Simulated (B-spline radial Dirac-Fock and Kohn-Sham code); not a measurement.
Level of theory: Dirac-Fock ΔSCF + Breit + QED; a B-spline atomic structure program. Free neutral atoms.

**Question.** Order these X-ray lines by photon energy, lowest first.
A. Th Lβ4
B. Bk Lα2
C. La Kβ3
D. Sb Kα2
E. Pu Lγ3
F. Fm Lγ5

**Answer.** B (15079.3 eV), A (15639.9 eV), E (21982.8 eV), F (24682.5 eV), D (26108.4 eV), C (37714.5 eV).

Values without a named source are computed, but for edge energies of neutral atoms, which are taken from tables.
